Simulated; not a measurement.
Program: an electronic-structure code. Geometries: PBE0-D4/def2-TZVP. ΔE: electronic, gas phase. CCSD(T)/CBS adds triple-zeta CCSD(T) − MP2 to the extrapolated MP2 energy (def2 sets, frozen cores). This one scheme is used for every species. Functionals use def2-TZVPP. Each species was taken in one conformer, which may not be the lowest.

Reaction (substitution at a C–C bond): `CCOCN` + `C[Si](N)(O)F` → `CO[Si](C)(N)F` + `COCN`

| level | ΔE (kJ/mol) |
| --- | --- |
| r2SCAN-D4 | 68.5 |
| HF/def2-TZVPP | 63.7 |
| CCSD/def2-TZVPP | 68.6 |
| CCSD/CBS(def2) | 71.6 |

(1) What does CCSD(T)/CBS give? (Estimate.)

Largest T1 diagnostic among the species: 0.011.

## Answers

(1) The program gave: +71.4 kJ/mol. The listed levels differ from it by -2.9, -7.7, -2.8, 0.2 kJ/mol.

In def2-TZVPP, CCSD(T) changes the Hartree–Fock value by +4.7 kJ/mol (the triples alone add −0.3 kJ/mol) and MP2 changes it by +9.8 kJ/mol. The D4 term adds −3.2 kJ/mol with B3LYP and −1.8 kJ/mol with PBE0; it sums over pairs of atoms, weighted by their polarisabilities, and B3LYP, whose exchange is more repulsive, gets the larger term.

B3LYP here is the variant with VWN-RPA as its local correlation; programs differ in this.

CCSD(T)/CBS has its own doubt, a few kJ/mol and more with outer-core shells, so smaller differences from it don't rank the levels.

Wall times of runs on species here (11 to 14 atoms): PBE0-D4/def2-TZVPP single point (4 runs), 1.4 to 3.2 s each on 2 to 4 threads, plus one NVIDIA H100 GPU for one of the runs; PBE0-D4/def2-TZVP vibrational analysis, 73 s on 4 threads. They ran on various AMD EPYC, Arm Neoverse and Intel Xeon processors. The hosts and some GPUs were shared, and the program was a development build.
